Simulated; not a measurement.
The numbers below are computed, except where a source is named.
Polarisability of the dubnium ion Db2+, [Rn] 5f14 6d2 7s1, at imaginary frequency. Level of theory: scalar-relativistic Kohn-Sham, LB94 model potential, spin-polarised, spherical densities, finite nucleus; open shells are filled with parallel spins first (spin-orbit coupling, left out, can overturn this in heavy ions); Fermi nuclear charge, rms radius 5.96 fm (estimated from 0.836 A^(1/3) + 0.57 fm) (a radial shooting solver on a logarithmic mesh with Libxc functionals). Response by self-consistent Sternheimer equations with the Hartree and adiabatic LDA kernel, the relativistic mass of each level held fixed and spin-orbit coupling left out.

w (hartree),alpha1(iw) (bohr^3)
0.00266,20.65
0.0143,20.62
0.0360,20.47
0.0697,19.98
0.118,18.88
0.186,16.92
0.280,14.17
0.413,11.10
0.605,8.247
0.892,5.867
1.35,3.961
2.12,2.453
3.59,1.312
6.94,0.5338
17.5,0.1231

Static values: alpha1 = 20.65 bohr^3 (3.061 angstrom^3; uncoupled 33.13). C6 = 163.3, triple-dipole C9 = 2218 atomic units. One-pole (London) frequency 4 C6 / (3 alpha1^2) = 0.510 hartree, against 0.923 for minus the highest occupied eigenvalue.

Timing: the calculation behind this needed 6.8 s of wall time on one thread (processor not recorded).
